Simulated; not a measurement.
Reactions of C₂H₃AlF₂O, SMILES `FC1(F)O[CH]1[AlH2]`.

Program: an electronic-structure code. Geometries: PBE0-D4/def2-TZVP. ΔE: electronic, gas phase. CCSD(T)/CBS adds triple-zeta CCSD(T) − MP2 to the extrapolated MP2 energy (def2 sets, frozen cores). This one scheme is used for every species. Functionals use def2-TZVPP. For Ge outer-core shells are correlated without core-valence functions, which leaves a few kJ/mol of doubt a bond. Scalar relativity is left out up to krypton. One conformer a species, not always the lowest.

```json
{"reaction": "`FC1(F)O[CH]1[AlH2]` + `N[Si]1(Cl)CO1` → `[AlH2][NH][Si]1(Cl)CO1` + `FC1(F)CO1`", "ωB97X-V (kJ/mol)": "-105", "PBE-D4 (kJ/mol)": "-100", "r2SCAN-D4 (kJ/mol)": "-106", "B2PLYP (kJ/mol)": "-107", "CCSD(T)/CBS(def2) (kJ/mol)": "-107"}
{"reaction": "`FC1(F)O[CH]1[AlH2]` + `CB(F)[SiH3]` → `CB(F)[SiH2][AlH2]` + `FC1(F)CO1`", "ωB97X-V (kJ/mol)": "-13", "PBE-D4 (kJ/mol)": "-27", "r2SCAN-D4 (kJ/mol)": "-19", "B2PLYP (kJ/mol)": "-10", "CCSD(T)/CBS(def2) (kJ/mol)": "-13"}
{"reaction": "`FC1(F)O[CH]1[AlH2]` + `C[SiH2][AlH][F]` → `C[SiH2][AlH][AlH2]` + `FC1OC1(F)F`", "ωB97X-V (kJ/mol)": "246", "PBE-D4 (kJ/mol)": "225", "r2SCAN-D4 (kJ/mol)": "246", "B2PLYP (kJ/mol)": "261", "CCSD(T)/CBS(def2) (kJ/mol)": "261"}
{"reaction": "`FC1(F)O[CH]1[AlH2]` + `O=CN[SiH3]` → `O=C[N]([AlH2])[SiH3]` + `FC1(F)CO1`", "ωB97X-V (kJ/mol)": "-90", "PBE-D4 (kJ/mol)": "-85", "r2SCAN-D4 (kJ/mol)": "-90", "B2PLYP (kJ/mol)": "-91", "CCSD(T)/CBS(def2) (kJ/mol)": "-93"}
{"reaction": "`FC1(F)O[CH]1[AlH2]` + `F[SiH2][GeH3]` → `[AlH2][SiH2][GeH3]` + `FC1OC1(F)F`", "ωB97X-V (kJ/mol)": "168", "PBE-D4 (kJ/mol)": "145", "r2SCAN-D4 (kJ/mol)": "164", "B2PLYP (kJ/mol)": "181", "CCSD(T)/CBS(def2) (kJ/mol)": "181"}
{"reaction": "`FC1(F)O[CH]1[AlH2]` + `NC[SiH3]` → `N[CH]([AlH2])[SiH3]` + `FC1(F)CO1`", "ωB97X-V (kJ/mol)": "4", "PBE-D4 (kJ/mol)": "0", "r2SCAN-D4 (kJ/mol)": "2", "B2PLYP (kJ/mol)": "7", "CCSD(T)/CBS(def2) (kJ/mol)": "4"}
{"reaction": "`FC1(F)O[CH]1[AlH2]` + `N[SiH3]` → `[AlH2][NH][SiH3]` + `FC1(F)CO1`", "ωB97X-V (kJ/mol)": "-108", "PBE-D4 (kJ/mol)": "-103", "r2SCAN-D4 (kJ/mol)": "-110", "B2PLYP (kJ/mol)": "-111", "CCSD(T)/CBS(def2) (kJ/mol)": "-109"}
{"reaction": "`FC1(F)O[CH]1[AlH2]` + CH₃NH₂ → `C[NH][AlH2]` + `FC1(F)CO1`", "ωB97X-V (kJ/mol)": "-98", "PBE-D4 (kJ/mol)": "-96", "r2SCAN-D4 (kJ/mol)": "-101", "B2PLYP (kJ/mol)": "-102", "CCSD(T)/CBS(def2) (kJ/mol)": "-98"}
```

Largest T1 diagnostic: 0.015, for `O=C[N]([AlH2])[SiH3]`.

Wall times of runs on species here (7 to 12 atoms): PBE-D4/def2-TZVPP single point (19 runs), 0.65 to 5.5 s each on 2 to 4 threads; PBE0-D4/def2-TZVPP single point (19 runs), 0.6 to 4.1 s each on 2 to 4 threads; r2SCAN-D4/def2-TZVPP single point (19 runs), 1.2 to 7.5 s each on 2 to 4 threads; PBE0-D4/def2-TZVP relaxation (19 runs), 4 s to 2 min each on 2 to 4 threads; CCSD(T)/def2-TZVPP single point (19 runs), 3.6 s to 3.9 min each on 2 to 4 threads, plus one NVIDIA H100 GPU for one of the runs; PBE0-D4/def2-TZVP vibrational analysis (13 runs), 15 s to 2.8 min each on 2 to 4 threads. They ran on various Arm Neoverse and Intel Xeon processors (where recorded). Some hosts and some GPUs were shared with other jobs. The program was a development build.
